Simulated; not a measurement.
Calculated with an electronic-structure code (gas phase, PBE0-D4/def2-TZVP geometries, no zero-point term in ΔE). CCSD(T)/CBS is the MP2 limit (def2-TZVPP, def2-QZVPP) plus CCSD(T) − MP2 in def2-TZVPP, frozen cores. Elements past krypton have def2 core potentials. For Se, Sn outer-core shells are correlated without core-valence functions, which leaves a few kJ/mol of doubt a bond. Scalar relativity is left out up to krypton. One conformer a species, not always the lowest.

Consider the redistribution: `O=C=N[Si](Cl)(Cl)Cl` + `[Cl][SnH2][SeH]` → `Cl[Si](Cl)(Cl)[SeH]` + `O=C=[N][SnH2][Cl]`.

| species | SCS-MP2/def2-TZVPP energy (Eh) |
| --- | --- |
| `O=C=N[Si](Cl)(Cl)Cl` | -1836.15057 |
| `[Cl][SnH2][SeH]` | -3075.26765 |
| `Cl[Si](Cl)(Cl)[SeH]` | -4069.01891 |
| `O=C=[N][SnH2][Cl]` | -842.37543 |

Q: Work out ΔE.

A: ΔE = (-4069.01891) + (-842.37543) − (-1836.15057) − (-3075.26765) = 0.02388 Eh = +15.0 kcal/mol. CCSD(T)/CBS gives +15.5 kcal/mol.

Largest T1 diagnostic among the species: 0.015.

The D4 term adds −0.7 kcal/mol with B3LYP and −0.3 kcal/mol with PBE0; it sums over pairs of atoms, weighted by their polarisabilities, and B3LYP, whose exchange is more repulsive, gets the larger term. At CCSD(T), def2-SVP lies +1.4 kcal/mol from the extrapolated value and def2-TZVPP −0.5 kcal/mol.

B3LYP here is the variant with VWN-RPA as its local correlation; programs differ in this.

Wall-clock times of runs on species here (6 to 7 atoms): PBE0-D4/def2-TZVPP single point (4 runs), 1 to 3.3 s each; PBE0-D4/def2-TZVP vibrational analysis (4 runs), 39 s to 1.8 min each. They ran on 2 to 4 threads of Intel Xeon 6975P-C or Intel Xeon at 2.8 GHz (where recorded). Some hosts were shared, so the times are rough. The program was a development build.
